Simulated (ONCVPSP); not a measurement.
Ce ONCV: all-electron and pseudo phase curves

* Element: cerium (Ce)
* Generator: ONCVPSP 4.0.1
* Type: optimised norm-conserving Vanderbilt (ONCV)
* Functional: PBE
* Relativity: scalar-relativistic
* Frozen core: [Kr] 4d10
* Valence charge: 12
* Reference configuration: 4f1 5s2 5p6 5d1 6s2
* Partial waves: 5s+6s: rc 2.15 bohr, ncon 4, nbas 8, qcut 4.8 1/bohr, 3 projectors, debl 1.8 Ha; 5p: rc 2.95 bohr, ncon 3, nbas 6, qcut 5 1/bohr, 2 projectors, debl 2.6 Ha; 5d: rc 2.45 bohr, ncon 3, nbas 7, qcut 4.1 1/bohr, 2 projectors, debl 1.6 Ha; 4f: rc 1.80 bohr, ncon 5, nbas 10, qcut 10.7 1/bohr, 2 projectors, debl 2.4 Ha
* Local potential: polynomial inside 1.75 bohr (lpopt 1, dvloc0 3 Ha)
* Core correction: Teter function, fcfact 2.25, rcfact 1.05

The phase is arctan(r·R′/R) of the radial function R(r), unwrapped; energies in Ha, scanned from -3 to 5 Ha. A pole is an energy at which the radial function vanishes at the test radius. The pseudo phase is shifted by a multiple of π to meet the all-electron one at the reference energy, and phase errors are pseudo minus all-electron; the curves can meet again beyond the range given. Levels narrower than the energy grid can be missing from the lists of poles.

Problem. For each channel, where are the poles, and over which energies does the pseudopotential scatter like the atom?

Solution.

```tsv
channel	radius (bohr)	reference energy (Ha)	poles, all-electron	poles, pseudo	unbroken range about the reference energy with phases within 0.05 rad	phase error 1 Ha above the reference energy (rad)
s	2.18	-0.14	-1.03, 4.81	-1.03, 4.82	the whole range	+0.000
p	3.00	-0.85	-0.74, 2.01	-0.74, 2.01	below 3.2	-0.009
d	2.49	-0.11	0.78	0.78, 4.95	the whole range	-0.000
f	1.83	-0.20	0.09	0.09	the whole range	+0.002
```

Phases in the d channel:

| E (Ha) | all-electron | pseudo |
| --- | --- | --- |
| -2.98 | 1.361 | 1.361 |
| -2.76 | 1.349 | 1.349 |
| -2.54 | 1.336 | 1.335 |
| -2.32 | 1.320 | 1.319 |
| -2.10 | 1.300 | 1.300 |
| -1.88 | 1.276 | 1.275 |
| -1.66 | 1.244 | 1.243 |
| -1.44 | 1.200 | 1.200 |
| -1.22 | 1.138 | 1.137 |
| -1.00 | 1.039 | 1.038 |
| -0.78 | 0.860 | 0.860 |
| -0.56 | 0.480 | 0.480 |
| -0.34 | -0.274 | -0.274 |
| -0.12 | -0.936 | -0.936 |
| 0.10 | -1.246 | -1.246 |
| 0.32 | -1.402 | -1.402 |
| 0.54 | -1.498 | -1.498 |
| 0.76 | -1.566 | -1.567 |
| 0.98 | -1.624 | -1.624 |
| 1.20 | -1.678 | -1.678 |
| 1.42 | -1.737 | -1.737 |
| 1.64 | -1.811 | -1.811 |
| 1.86 | -1.918 | -1.918 |
| 2.08 | -2.106 | -2.108 |
| 2.30 | -2.519 | -2.527 |
| 2.52 | -3.352 | -3.374 |
| 2.74 | -4.000 | -4.017 |
| 2.96 | -4.279 | -4.290 |
| 3.18 | -4.415 | -4.425 |
| 3.40 | -4.495 | -4.503 |
| 3.62 | -4.548 | -4.556 |
| 3.84 | -4.587 | -4.595 |
| 4.06 | -4.617 | -4.626 |
| 4.28 | -4.641 | -4.651 |
| 4.50 | -4.662 | -4.673 |
| 4.72 | -4.680 | -4.692 |
| 4.94 | -4.697 | -4.711 |

The ONCVPSP run behind this needed 6.2 s (wall time) on one thread (processor not recorded).
